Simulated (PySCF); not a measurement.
## Th (thorium, neutral): UHF calculation

Configuration: [Rn] 6d2 7s2, high-spin 3F determinant. All numbers are calculated (PySCF 2.14, the spin-free X2C one-electron Hamiltonian (Gaussian nucleus), in cc-pVDZ-X2C).

- Total energy: -26444.860178 hartree
- One-electron energy: -35919.2669 hartree
- Hartree (Coulomb) energy: 9933.4564 hartree
- Exchange energy: -459.0497 hartree
- ⟨S²⟩: 2.0242
- ⟨L²⟩: 12.104
- Sum of ⟨r⟩: 59.38 bohr
- Sum of ⟨r²⟩: 114.2 bohr²
- Langevin diamagnetic susceptibility: -90.5 ×10⁻⁶ cm³/mol

| shell | electrons | mean orbital energy (eV) | spread (eV) | rms radius, mean of both spins (bohr) |
| --- | --- | --- | --- | --- |
| 1s β | 1 | -110258.8 | 0 | 0.0158 |
| 1s α | 1 | -110258.8 | 0 | 0.0158 |
| 2s α | 1 | -20617.8 | 0 | 0.0639 |
| 2s β | 1 | -20617.8 | 0 | 0.0639 |
| 2p α | 3 | -17393.8 | 0 | 0.0600 |
| 2p β | 3 | -17393.8 | 0 | 0.0600 |
| 3s α | 1 | -5251.1 | 0 | 0.163 |
| 3s β | 1 | -5251.1 | 0 | 0.163 |
| 3p α | 3 | -4334.4 | 0 | 0.168 |
| 3p β | 3 | -4334.4 | 0 | 0.168 |
| 3d α | 5 | -3448.9 | 0.074 | 0.154 |
| 3d β | 5 | -3448.9 | 0.022 | 0.154 |
| 4s α | 1 | -1365.4 | 0 | 0.352 |
| 4s β | 1 | -1365.3 | 0 | 0.352 |
| 4p α | 3 | -1059.3 | 0 | 0.377 |
| 4p β | 3 | -1059.2 | 0 | 0.377 |
| 4d α | 5 | -720.71 | 0.103 | 0.396 |
| 4d β | 5 | -720.63 | 0.039 | 0.396 |
| 4f α | 7 | -363.49 | 0.003 | 0.400 |
| 4f β | 7 | -363.44 | 0.049 | 0.400 |
| 5s α | 1 | -314.85 | 0 | 0.742 |
| 5s β | 1 | -314.66 | 0 | 0.742 |
| 5p α | 3 | -218.17 | 0 | 0.830 |
| 5p β | 3 | -217.97 | 0 | 0.830 |
| 5d α | 5 | -104.28 | 0.334 | 0.990 |
| 5d β | 5 | -104.07 | 0.186 | 0.990 |
| 6s α | 1 | -56.433 | 0 | 1.65 |
| 6s β | 1 | -55.742 | 0 | 1.65 |
| 6p α | 3 | -30.494 | 0 | 1.99 |
| 6p β | 3 | -28.859 | 0 | 1.99 |
| 6d α | 2 | -6.648 | 0 | 3.27 |
| 7s α | 1 | -6.194 | 0 | 4.64 |
| 7s β | 1 | -5.029 | 0 | 4.64 |

Spin-orbit coupling, absent here, splits the open shell strongly.

Densities and radii are taken from the X2C orbitals without a picture-change correction, which distorts them close to the nucleus.

Spin-orbit constants ζ (cm⁻¹) from the X2C one-electron operator on these orbitals: bare nucleus, nucleus screened by l(l+1)(2l+1)/3 electrons, and screened by the Breit-Pauli mean field of the electrons.

| shell | bare | screened nucleus | mean field |
| --- | --- | --- | --- |
| 2p | 16460000 | 16100000 | n/a |
| 3p | 3812000 | 3728000 | n/a |
| 3d | 576600 | 512500 | n/a |
| 4p | 981200 | 959300 | n/a |
| 4d | 135900 | 120800 | n/a |
| 4f | 31380 | 21620 | n/a |
| 5p | 215300 | 210500 | n/a |
| 5d | 23970 | 21310 | n/a |
| 6p | 34010 | 33260 | n/a |
| 6d | 1868 | 1660 | n/a |

To first order the Landé constant is A = 830.1 cm⁻¹, so the lowest level has J = 2 and lies 0.412 eV below the centre of the term. This holds in LS coupling only.
